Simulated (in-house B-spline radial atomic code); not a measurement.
Ionisation energies along the 64-electron series, configuration [Kr] 4d10 4f14 5s2 5p2, as differences of self-consistent energies. NIST's values go from ground level to ground level; the uncertainty of those that are theory runs from under 0.1 % in few-electron ions to several per cent in heavy many-electron ones. Computed with a B-spline radial code for spherical atoms: non-relativistic Hartree-Fock, average of the configuration, point nuclei.

For ions that NIST doesn't list, the configuration is carried over from the isoelectronic series.

This level leaves out relativity, spin-orbit splitting included, which matters for heavy ions.

| ion | configuration after | ionisation energy (eV) | IE/(q+1)² (eV) | -ε less Coulomb ΔSCF (eV) | tabulated value (eV) | tabulated kind | computed minus tabulated (eV) |
| --- | --- | --- | --- | --- | --- | --- | --- |
| No38+ | [Kr] 4d10 4f14 5s2 5p1 | 1351.1 | 0.8883 | 0.37269 | 1500 | tabulated theory | -148.9 |
| Lr39+ | [Kr] 4d10 4f14 5s2 5p1 | 1408.8 | 0.88047 | 0.37348 | 1570 | tabulated theory | -161.2 |
| Rf40+ | [Kr] 4d10 4f14 5s2 5p1 | 1467.5 | 0.873 | 0.37428 | - | - | - |
| Db41+ | [Kr] 4d10 4f14 5s2 5p1 | ? | ? | ? | - | - | - |
| Sg42+ | [Kr] 4d10 4f14 5s2 5p1 | 1588.4 | 0.85904 | 0.3759 | - | - | - |
| Bh43+ | [Kr] 4d10 4f14 5s2 5p1 | 1650.4 | 0.8525 | 0.37671 | - | - | - |
| Hs44+ | [Kr] 4d10 4f14 5s2 5p1 | ? | ? | ? | - | - | - |
| Mt45+ | [Kr] 4d10 4f14 5s2 5p1 | 1777.9 | 0.84023 | 0.37833 | - | - | - |
| Ds46+ | [Kr] 4d10 4f14 5s2 5p1 | 1843.3 | 0.83445 | 0.37914 | - | - | - |
| Rg47+ | [Kr] 4d10 4f14 5s2 5p1 | ? | ? | ? | - | - | - |
| Cn48+ | [Kr] 4d10 4f14 5s2 5p1 | 1977.4 | 0.82357 | 0.38076 | - | - | - |
| Fl50+ | [Kr] 4d10 4f14 5s2 5p1 | 2115.9 | 0.8135 | 0.38236 | - | - | - |
| Mc51+ | [Kr] 4d10 4f14 5s2 5p1 | 2186.8 | 0.80873 | 0.38315 | - | - | - |
| Lv52+ | [Kr] 4d10 4f14 5s2 5p1 | 2258.8 | 0.80413 | 0.38394 | - | - | - |
| Ts53+ | [Kr] 4d10 4f14 5s2 5p1 | 2331.9 | 0.79969 | 0.38472 | - | - | - |
| Og54+ | [Kr] 4d10 4f14 5s2 5p1 | 2406.1 | 0.7954 | 0.3855 | - | - | - |

Question: Fill in the row of Db41+.

Answer: ionisation energy (eV): 1527.4; IE/(q+1)² (eV): 0.86587; -ε less Coulomb ΔSCF (eV): 0.37509.

Question: Fill in the row of Hs44+.

Answer: ionisation energy (eV): 1713.6; IE/(q+1)² (eV): 0.84624; -ε less Coulomb ΔSCF (eV): 0.37752.

Question: Fill in the row of Rg47+.

Answer: ionisation energy (eV): 1909.8; IE/(q+1)² (eV): 0.82891; -ε less Coulomb ΔSCF (eV): 0.37995.

Cost: 32 timed runs behind this took 0.06 to 0.25 s of wall time each (median 0.1 s), on one thread (processor not recorded).
